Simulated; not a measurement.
Starting geometry of a relaxation: Cl2H6Si3, drawn as [SiH3][Si@H](Cl)[SiH2]Cl.

```xyz
11

Cl     1.9578     2.1811     0.0638
Cl    -0.2661    -2.6204    -0.7749
Si    -1.7436     0.3068     0.5391
Si    -0.1399    -0.5311    -0.7676
Si     1.8486     0.0908     0.0318
H     -3.0586    -0.0969     0.0199
H     -1.5721    -0.2072     1.9059
H     -1.6428     1.7736     0.5498
H     -0.3020    -0.0197    -2.1365
H      2.9124    -0.4468    -0.8290
H      2.0064    -0.4301     1.3976
```
Charge 0, spin multiplicity 1.

Level of theory: PBE0/def2-TZVP, restricted.

After 13 energy evaluations the energy has fallen by 20.25 kJ/mol and the intended bonds are there. The end point (C1): minimum.

Final geometry:
```xyz
11

Cl     2.1120     2.1213     0.0703
Cl    -0.2485    -2.5760    -0.7974
Si    -1.8860     0.3258     0.5680
Si    -0.1518    -0.5030    -0.7718
Si     1.9797     0.0610     0.0205
H     -3.1906    -0.1582     0.0462
H     -1.7008    -0.1525     1.9626
H     -1.8603     1.8118     0.5451
H     -0.2970    -0.0301    -2.1748
H      3.0529    -0.4514    -0.8669
H      2.1904    -0.4485     1.3982
```

Another start of this set ends 11.17 kJ/mol lower at this level ([SiH3][SiH2][SiH](Cl)Cl; C1). Bonds are judged by distance (1.2 times the sum of covalent radii, 1.32 for bridging hydrogen, 1.5 where pieces are held stiffly; atoms across a flat four-ring of two O, N, S or halogen bridges, and doubly bridged s-block atoms, are not joined).
